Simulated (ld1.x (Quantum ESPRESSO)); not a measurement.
Scattering properties, PAW potential for C (Z = 6)

C, PAW, made with ld1.x (Quantum ESPRESSO) 7.5 (PBE, scalar-relativistic). Core [He], reference 2s2 2p1 (charge +1). Waves: 2s (bound): rcut 1.20, rcutus 1.25 bohr; 2s channel at 3.05 Ry: rcut 1.20, rcutus 1.25 bohr; 2p (bound): rcut 2.25, rcutus 3.05 bohr; 2p channel at -0.6 Ry: rcut 2.25, rcutus 3.05 bohr. Local part: all-electron potential smoothed inside 1.80 bohr (lloc = -1). Core correction: Bessel-smoothed model core inside 1.25 bohr. Augmentation charge: PSQ, inside the norm-conserving radii.

The phase is arctan(r·u′/u) with u = r·R(r), unwrapped; energies in Ry, scanned from -4 to 5 Ry. A pole is an energy at which the radial function vanishes at the test radius. The pseudo phase is shifted by a multiple of π to meet the all-electron one at the reference energy, and phase errors are pseudo minus all-electron; the curves can meet again beyond the range given. Levels narrower than the energy grid can be missing from the lists of poles.

Question: For each channel, where are the poles, and over which energies does the pseudopotential scatter like the atom?

Answer:

```
channel  radius (bohr)  reference energy (Ry)  poles, all-electron  poles, pseudo  unbroken range about the reference energy with phases within 0.05 rad  phase error 1 Ry above the reference energy (rad)
      s           3.29                  -1.89          -1.83, 1.70    -1.83, 1.70                                                        the whole range                                             +0.000
      p           3.29                  -1.25          -1.16, 1.82    -1.16, 0.43                                                             below -0.2                                             -0.032
```

The ghost test of this file was not conclusive. Its overlap operator is not positive definite in a basis up to 400 Ry (lowest eigenvalue p -0.10), so the file is unfit for use: the generalised eigenproblem breaks down once the basis is large enough, and its test numbers describe a broken file.

Phases in the p channel:

| E (Ry) | all-electron | pseudo |
| --- | --- | --- |
| -4.00 | 1.403 | 1.394 |
| -3.52 | 1.389 | 1.379 |
| -3.04 | 1.370 | 1.360 |
| -2.56 | 1.343 | 1.332 |
| -2.08 | 1.298 | 1.286 |
| -1.60 | 1.167 | 1.153 |
| -1.12 | -1.632 | -1.634 |
| -0.64 | -1.898 | -1.898 |
| -0.16 | -2.198 | -2.280 |
| 0.32 | -3.437 | -4.570 |
| 0.80 | -4.380 | -4.954 |
| 1.28 | -4.602 | -5.219 |
| 1.76 | -4.703 | -5.749 |
| 2.24 | -4.776 | -6.712 |
| 2.72 | -4.852 | -7.268 |
| 3.20 | -4.977 | -7.489 |
| 3.68 | -5.367 | -7.599 |
| 4.16 | -7.037 | -7.665 |
| 4.64 | -7.577 | -7.708 |

The calculation behind this took 1.2 s of wall time on one thread (processor not recorded).
